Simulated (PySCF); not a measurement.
The PySCF input:
```python
from pyscf import gto, scf, dft, solvent

mol = gto.M(
    atom='''
Si   -0.00000000   -0.00000000   -1.16386787
Cl    0.00000000    0.00000000    0.95847942
''',
    basis='aug-cc-pvdz',
    spin=1,
    verbose=4,
)

mf = dft.UKS(mol)
mf.xc = 'pbe'
mf.kernel()
```

**Question.** What is the computed <S^2> (PBE/aug-cc-pVDZ in PySCF)?

**Answer.** 0.755

**Question.** What is the nuclear repulsion energy at this geometry?

**Answer.** 59.3419 Eh

The <S^2> belongs to the state on which the SCF converged, which isn't shown to be the lowest. The nuclear repulsion depends only on the nuclear charges and positions.
